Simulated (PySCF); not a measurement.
These compounds are isomers of formula C6H10O3.

A. SMILES O(C(=C)COC)C(C)=O
B. SMILES C[C@H](O)C(=O)OC1CC1
C. `O(C(OC)=O)C1CCC1`
D. `InChI=1S/C6H10O3/c1-4-6(7)9-5(2)8-3/h2,4H2,1,3H3`

Spectrum 1. ¹H NMR (500 MHz, computed): δ 5.12 (m, 1H), 4.21 (q, 1H), 2.54 (br s, 1H), 1.31 (d, 3H), 0.94 (m, 1H), 0.81 (m, 1H), 0.72 (m, 1H), 0.72 (m, 1H). ¹³C{¹H} NMR (computed): δ 185.8 (C), 71.1 (CH), 51.0 (CH), 25.6 (CH3), 8.1 (CH2), 6.7 (CH2).

Spectrum 2. ¹H NMR (500 MHz, computed): δ 4.47 (br s, 1H), 4.21 (br s, 1H), 3.73 (s, 3H), 2.42 (q, 2H), 1.19 (t, 3H). ¹³C{¹H} NMR (computed): δ 176.3 (C), 162.8 (C), 80.0 (CH2), 54.5 (CH3), 31.4 (CH2), 10.5 (CH3).

Spectrum 3. ¹H NMR (500 MHz, computed): δ 4.89 (m, 1H), 4.75 (m, 1H), 4.46 (s, 2H), 3.43 (s, 3H), 2.14 (s, 3H). ¹³C{¹H} NMR (computed): δ 173.8 (C), 164.2 (C), 101.8 (CH2), 74.5 (CH2), 60.5 (CH3), 24.1 (CH3).

Spectrum 4. ¹H NMR (500 MHz, computed): δ 5.69 (m, 1H), 3.93 (s, 3H), 2.44 (m, 2H), 2.36 (m, 2H), 1.82 (m, 1H), 1.62 (m, 1H). ¹³C{¹H} NMR (computed): δ 162.2 (C), 70.8 (CH), 55.8 (CH3), 31.6 (CH2), 12.5 (CH2).

Theory: GIAO PBE0/pcSseg-1 shieldings, coordinates at the GFN2-xTB level, in PySCF 2.14.0 with density-fitted response routines (non-relativistic, rapidly exchanging positions averaged, one conformer, isolated molecule).

Shifts are taken against calculated references (same method and geometry level): TMS for ¹H (31.72 ppm), ¹³C (186.93 ppm). Where no couplings were computed, multiplicities follow the n + 1 count of equivalent neighbours, and m marks all less simple cases (inequivalent or close neighbours, rings, F or P nearby). Shifts are as computed. Against solution values, carbons near 30 ppm lie about +3 ppm off and those near 130 ppm about +5 ppm. Of 1211 compounds with measured shifts, 218 miss one by over three times the rms of a fit or turn the order of signals round; such compounds aren't used in these exercises. OH and NH positions are gas-phase values without hydrogen bonding to other molecules.

Which spectrum belongs to which compound?

Results:

1–B, 2–D, 3–A, 4–C.

- Spectrum 1 (B): 6 ¹³C signals; δC 185.8 is an ester carbonyl carbon; δC 71.1 is an sp3 CH bonded to O, α to a carbonyl.
- Spectrum 2 (D): 6 ¹³C signals; δC 176.3 is an ester carbonyl carbon; δC 162.8 is an alkene carbon bearing oxygen.
- Spectrum 3 (A): 6 ¹³C signals; δC 173.8 is an ester carbonyl carbon; δC 164.2 is an alkene carbon bearing oxygen.
- Spectrum 4 (C): 5 ¹³C signals; δC 162.2 is a carbonate carbon; δC 70.8 is an sp3 CH bonded to O.

Timing: 4 timed runs behind this (PBE0/pcSseg-1 NMR shielding; inputs of 19 atoms) took 37 s to 1.9 min of wall time each, on one thread of AMD EPYC or Intel Xeon Platinum 8488C (where recorded). Some hosts were shared with other jobs, which can slow a run.
